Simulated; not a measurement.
Relaxation of [BH3(SiH3)]− (start shape: trigonal monopyramidal, Si at the apex). Method: PBE/def2-TZVPD, restricted.

Input:
```yaml
crystal:
  periodic: [false, false, false]
  atoms:
    - { symbol: B, position_ang: [0.0, 0.0, -1.1973] }
    - { symbol: Si, position_ang: [0.0, 0.0, 0.8267] }
    - { symbol: H, position_ang: [-1.3951, 0.0, 1.3208] }
    - { symbol: H, position_ang: [0.6976, -1.2082, 1.3208] }
    - { symbol: H, position_ang: [0.6976, 1.2082, 1.3208] }
    - { symbol: H, position_ang: [1.1936, 0.0, -1.1973] }
    - { symbol: H, position_ang: [-0.5968, 1.0337, -1.1973] }
    - { symbol: H, position_ang: [-0.5968, -1.0337, -1.1973] }
basis:
  gaussian: { orbitals: def2-TZVPD }
hamiltonian:
  xc: pbe
total_charge: -1
magnetization:
  spin_polarized: false
relax:
  f_tol: 0.004
  max_steps: 150
  escape_saddle: false
```

Output:

```
[...]
integrals: 0.04 GiB planned
746 factors; their error is unknown
mean field: 0.38 GiB planned
mean field evaluation 1: about -8642.1042 eV, gradient 3.5e1 eV
mean field evaluation 2: about -8629.1146 eV, gradient 6.1e1 eV
mean field evaluation 4: about -8646.3870 eV, gradient 3.5e0 eV
mean field evaluation 8: about -8646.4191 eV, gradient 3.4e-2 eV
mean field evaluation 16: about -8646.4092 eV, gradient 7.3e-5 eV
mean field -8646.40922325 eV, -317.7496782078 hartree, gradient 7.3e-5 eV, S^2 0.000000; 0 other end points of the search recorded, 0 dependent functions left out
the calculation of the forces begins
reference -8646.40927992 eV, -317.7496802904 hartree; 13, 13 occupied and 121, 121 virtual orbitals, 746 factors
relax step   1: F+E_penalty+E_count = -8646.40922325 eV  Δ(F+E_penalty+E_count) = +0.000e0 eV  max|allowed force component| = 1.796e0 eV/Å  Δτ_max = 0.0000 Å  (27 SCF iters, accepted)
these checks for a lower state are left out or cut short: starts, cluster_reference, orbital_swaps, neighbouring_geometries, increment
integrals: 0.04 GiB planned
746 factors; their error is unknown
mean field: 0.38 GiB planned
mean field -8647.08246384 eV, -317.7744193431 hartree, gradient 2.3e-5 eV, S^2 0.000000; 0 other end points of the search recorded, 0 dependent functions left out
the calculation of the forces begins
reference -8647.08252998 eV, -317.7744217736 hartree; 13, 13 occupied and 121, 121 virtual orbitals, 746 factors
relax step   2: F+E_penalty+E_count = -8647.08246384 eV  Δ(F+E_penalty+E_count) = -6.732e-1 eV  max|allowed force component| = 6.247e-1 eV/Å  Δτ_max = 0.1968 Å  (33 SCF iters, accepted)
these checks for a lower state are left out or cut short: starts, cluster_reference, orbital_swaps, neighbouring_geometries, increment
integrals: 0.04 GiB planned
746 factors; their error is unknown
mean field: 0.37 GiB planned
mean field evaluation 32: about -8647.1572 eV, gradient 5.8e-6 eV
mean field -8647.15720628 eV, -317.7771660770 hartree, gradient 9.5e-6 eV, S^2 0.000000; 0 other end points of the search recorded, 0 dependent functions left out
the calculation of the forces begins
reference -8647.15726862 eV, -317.7771683679 hartree; 13, 13 occupied and 121, 121 virtual orbitals, 746 factors
relax step   3: F+E_penalty+E_count = -8647.15720628 eV  Δ(F+E_penalty+E_count) = -7.474e-2 eV  max|allowed force component| = 8.200e-1 eV/Å  Δτ_max = 0.1868 Å  (29 SCF iters, accepted)
these checks for a lower state are left out or cut short: starts, cluster_reference, orbital_swaps, neighbouring_geometries, increment
integrals: 0.04 GiB planned
746 factors; their error is unknown
mean field: 0.37 GiB planned
mean field -8647.19525128 eV, -317.7785642049 hartree, gradient 2.2e-5 eV, S^2 0.000000; 0 other end points of the search recorded, 0 dependent functions left out
the calculation of the forces begins
reference -8647.19531700 eV, -317.7785666203 hartree; 13, 13 occupied and 121, 121 virtual orbitals, 746 factors
relax step   4: F+E_penalty+E_count = -8647.19525128 eV  Δ(F+E_penalty+E_count) = -3.804e-2 eV  max|allowed force component| = 3.665e-1 eV/Å  Δτ_max = 0.0593 Å  (28 SCF iters, accepted)
these checks for a lower state are left out or cut short: starts, cluster_reference, orbital_swaps, neighbouring_geometries, increment
integrals: 0.04 GiB planned
746 factors; their error is unknown
mean field: 0.38 GiB planned
mean field -8647.20018317 eV, -317.7787454488 hartree, gradient 2.4e-5 eV, S^2 0.000000; 0 other end points of the search recorded, 0 dependent functions left out
the calculation of the forces begins
reference -8647.20024878 eV, -317.7787478597 hartree; 13, 13 occupied and 121, 121 virtual orbitals, 746 factors
relax step   5: F+E_penalty+E_count = -8647.20018317 eV  Δ(F+E_penalty+E_count) = -4.932e-3 eV  max|allowed force component| = 1.987e-2 eV/Å  Δτ_max = 0.0189 Å  (30 SCF iters, accepted)
these checks for a lower state are left out or cut short: starts, cluster_reference, orbital_swaps, neighbouring_geometries, increment
integrals: 0.04 GiB planned
746 factors; their error is unknown
mean field: 0.37 GiB planned
mean field -8647.20024336 eV, -317.7787476606 hartree, gradient 1.4e-5 eV, S^2 0.000000; 0 other end points of the search recorded, 0 dependent functions left out
the calculation of the forces begins
reference -8647.20030898 eV, -317.7787500722 hartree; 13, 13 occupied and 121, 121 virtual orbitals, 746 factors
relax step   6: F+E_penalty+E_count = -8647.20024336 eV  Δ(F+E_penalty+E_count) = -6.019e-5 eV  max|allowed force component| = 1.798e-3 eV/Å  Δτ_max = 0.0017 Å  (22 SCF iters, accepted)
integrals: 0.04 GiB planned
746 factors; their error is unknown
mean field: 0.37 GiB planned
mean field evaluation 64: about -8647.2110 eV, gradient 6.0e-1 eV
mean field -8647.20024336 eV, -317.7787476606 hartree, gradient 1.4e-5 eV, S^2 0.000000; 1 other end points of the search recorded, 0 dependent functions left out
the calculation of the forces begins
reference -8647.20030898 eV, -317.7787500722 hartree; 13, 13 occupied and 121, 121 virtual orbitals, 746 factors
Total energy: -8647.20030898 eV, -317.7787500722 hartree
Atom 0 at     0.000006     0.000000    -1.128084 Å, force    -0.000018     0.000000    -0.000204 eV/Å
Atom 1 at     0.000024    -0.000000     0.886769 Å, force     0.000046     0.000000    -0.001016 eV/Å
Atom 2 at    -1.357530     0.000000     1.588281 Å, force    -0.000613     0.000000     0.000617 eV/Å
Atom 3 at     0.678802    -1.175678     1.588281 Å, force     0.000285    -0.000499     0.000603 eV/Å
Atom 4 at     0.678802     1.175678     1.588281 Å, force     0.000285     0.000499     0.000603 eV/Å
Atom 5 at     1.172496     0.000000    -1.507899 Å, force     0.001798     0.000000    -0.000206 eV/Å
Atom 6 at    -0.586250     1.015413    -1.507864 Å, force    -0.000892     0.001539    -0.000199 eV/Å
Atom 7 at    -0.586250    -1.015413    -1.507864 Å, force    -0.000892    -0.001539    -0.000199 eV/Å
Dipole moment:     0.000005    -0.000000     0.531309 e Å
```

Vibrations at the relaxed geometry, end of the output:

```
Total energy: -8647.20030898 eV, -317.7787500722 hartree
Atom 0 at     0.000006     0.000000    -1.128084 Å, force    -0.000017    -0.000000    -0.000205 eV/Å
Atom 1 at     0.000024     0.000000     0.886769 Å, force     0.000047    -0.000000    -0.001022 eV/Å
Atom 2 at    -1.357530     0.000000     1.588281 Å, force    -0.000614    -0.000000     0.000618 eV/Å
Atom 3 at     0.678801    -1.175678     1.588281 Å, force     0.000286    -0.000499     0.000604 eV/Å
Atom 4 at     0.678801     1.175678     1.588281 Å, force     0.000286     0.000499     0.000604 eV/Å
Atom 5 at     1.172496     0.000000    -1.507899 Å, force     0.001795    -0.000000    -0.000204 eV/Å
Atom 6 at    -0.586250     1.015413    -1.507864 Å, force    -0.000891     0.001537    -0.000197 eV/Å
Atom 7 at    -0.586250    -1.015413    -1.507864 Å, force    -0.000891    -0.001537    -0.000197 eV/Å
Dipole moment:     0.000003     0.000000     0.531309 e Å
Vibrations: 187.56 363.57 363.66 553.28 726.34 726.35 883.06 923.73 923.76 980.54 1096.00 1096.04 1975.08 1975.12 1997.92 2296.52 2333.10 2333.14 cm⁻¹, zero-point energy 1.347384 eV
```

Outcome: the intended bonds are there, in a shape that is tetrahedral; minimum. Bonds are judged by distance (1.2 times the sum of covalent radii, 1.32 for bridging hydrogen, 1.5 where pieces are held stiffly; atoms across a flat four-ring of two O, N, S or halogen bridges, and doubly bridged s-block atoms, are not joined).
